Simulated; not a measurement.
Values are calculated unless marked as measured or tabulated.
The mendelevium ion Md+, 100 electrons, occupied as [Rn] 5f13 7s1 (the NIST ground configuration).

Level of theory: scalar-relativistic Kohn-Sham, PBEsol, spin-polarised, spherical densities, finite nucleus; open shells are filled with parallel spins first (spin-orbit coupling, left out, can overturn this in heavy ions); Fermi nuclear charge, rms radius 5.89 fm (estimated from 0.836 A^(1/3) + 0.57 fm) (a radial shooting solver on a logarithmic mesh with Libxc functionals).

Energy parts (eV):
part                       energy
total                  -968725.11
kinetic                1190057.12
electron-nucleus      -2499083.11
Hartree                 355339.74
exchange-correlation    -15038.85

Orbitals (lengths in bohr, moments of r in powers of bohr; r(max) is where P^2 peaks):
[
 {"orbital": "1s up", "occ.": "1", "eigenvalue (eV)": "-146171.1", "<r^4>": "1.172e-07", "r(max)": "0.006778"},
 {"orbital": "1s down", "occ.": "1", "eigenvalue (eV)": "-146171.1", "<r^4>": "1.172e-07", "r(max)": "0.006778"},
 {"orbital": "2s up", "occ.": "1", "eigenvalue (eV)": "-28367.84", "<r^4>": "0.00001526", "r(max)": "0.04155"},
 {"orbital": "2s down", "occ.": "1", "eigenvalue (eV)": "-28367.83", "<r^4>": "0.00001526", "r(max)": "0.04155"},
 {"orbital": "2p up", "occ.": "3", "eigenvalue (eV)": "-22700.89", "<r^4>": "0.00001547", "r(max)": "0.03660"},
 {"orbital": "2p down", "occ.": "3", "eigenvalue (eV)": "-22700.87", "<r^4>": "0.00001547", "r(max)": "0.03660"},
 {"orbital": "3s up", "occ.": "1", "eigenvalue (eV)": "-7372.626", "<r^4>": "0.0005367", "r(max)": "0.1185"},
 {"orbital": "3s down", "occ.": "1", "eigenvalue (eV)": "-7372.481", "<r^4>": "0.0005367", "r(max)": "0.1185"},
 {"orbital": "3p up", "occ.": "3", "eigenvalue (eV)": "-5832.194", "<r^4>": "0.0006940", "r(max)": "0.1237"},
 {"orbital": "3p down", "occ.": "3", "eigenvalue (eV)": "-5832.040", "<r^4>": "0.0006940", "r(max)": "0.1237"},
 {"orbital": "3d up", "occ.": "5", "eigenvalue (eV)": "-4682.887", "<r^4>": "0.0005441", "r(max)": "0.1016"},
 {"orbital": "3d down", "occ.": "5", "eigenvalue (eV)": "-4682.761", "<r^4>": "0.0005441", "r(max)": "0.1016"},
 {"orbital": "4s up", "occ.": "1", "eigenvalue (eV)": "-1978.780", "<r^4>": "0.01036", "r(max)": "0.2627"},
 {"orbital": "4s down", "occ.": "1", "eigenvalue (eV)": "-1978.679", "<r^4>": "0.01036", "r(max)": "0.2627"},
 {"orbital": "4p up", "occ.": "3", "eigenvalue (eV)": "-1477.557", "<r^4>": "0.01519", "r(max)": "0.2855"},
 {"orbital": "4p down", "occ.": "3", "eigenvalue (eV)": "-1477.468", "<r^4>": "0.01519", "r(max)": "0.2855"},
 {"orbital": "4d up", "occ.": "5", "eigenvalue (eV)": "-1039.712", "<r^4>": "0.01861", "r(max)": "0.2879"},
 {"orbital": "4d down", "occ.": "5", "eigenvalue (eV)": "-1039.612", "<r^4>": "0.01861", "r(max)": "0.2879"},
 {"orbital": "4f up", "occ.": "7", "eigenvalue (eV)": "-599.6375", "<r^4>": "0.01867", "r(max)": "0.2457"},
 {"orbital": "4f down", "occ.": "7", "eigenvalue (eV)": "-599.4908", "<r^4>": "0.01866", "r(max)": "0.2457"},
 {"orbital": "5s up", "occ.": "1", "eigenvalue (eV)": "-460.7107", "<r^4>": "0.1666", "r(max)": "0.5331"},
 {"orbital": "5s down", "occ.": "1", "eigenvalue (eV)": "-460.2835", "<r^4>": "0.1664", "r(max)": "0.5330"},
 {"orbital": "5p up", "occ.": "3", "eigenvalue (eV)": "-299.2925", "<r^4>": "0.2858", "r(max)": "0.5982"},
 {"orbital": "5p down", "occ.": "3", "eigenvalue (eV)": "-298.7606", "<r^4>": "0.2854", "r(max)": "0.5980"},
 {"orbital": "5d up", "occ.": "5", "eigenvalue (eV)": "-148.6737", "<r^4>": "0.5494", "r(max)": "0.6661"},
 {"orbital": "5d down", "occ.": "5", "eigenvalue (eV)": "-148.0670", "<r^4>": "0.5492", "r(max)": "0.6659"},
 {"orbital": "6s up", "occ.": "1", "eigenvalue (eV)": "-68.9892", "<r^4>": "4.144", "r(max)": "1.117"},
 {"orbital": "6s down", "occ.": "1", "eigenvalue (eV)": "-68.4458", "<r^4>": "4.147", "r(max)": "1.118"},
 {"orbital": "6p up", "occ.": "3", "eigenvalue (eV)": "-32.5137", "<r^4>": "12.45", "r(max)": "1.373"},
 {"orbital": "6p down", "occ.": "3", "eigenvalue (eV)": "-32.0112", "<r^4>": "12.24", "r(max)": "1.374"},
 {"orbital": "5f up", "occ.": "7", "eigenvalue (eV)": "-12.6386", "<r^4>": "5.209", "r(max)": "0.8046"},
 {"orbital": "5f down", "occ.": "6", "eigenvalue (eV)": "-12.0223", "<r^4>": "5.092", "r(max)": "0.8043"},
 {"orbital": "7s up", "occ.": "1", "eigenvalue (eV)": "-10.0517", "<r^4>": "258.9", "r(max)": "2.973"},
 {"orbital": "7s down", "occ.": "0", "eigenvalue (eV)": "-9.0510", "<r^4>": "257.7", "r(max)": "2.962"}
]

The highest occupied level is 7s up at -10.052 eV. Spin moment in Bohr magnetons: 2.

The calculation behind this took 0.39 s of wall time on one thread (processor not recorded).
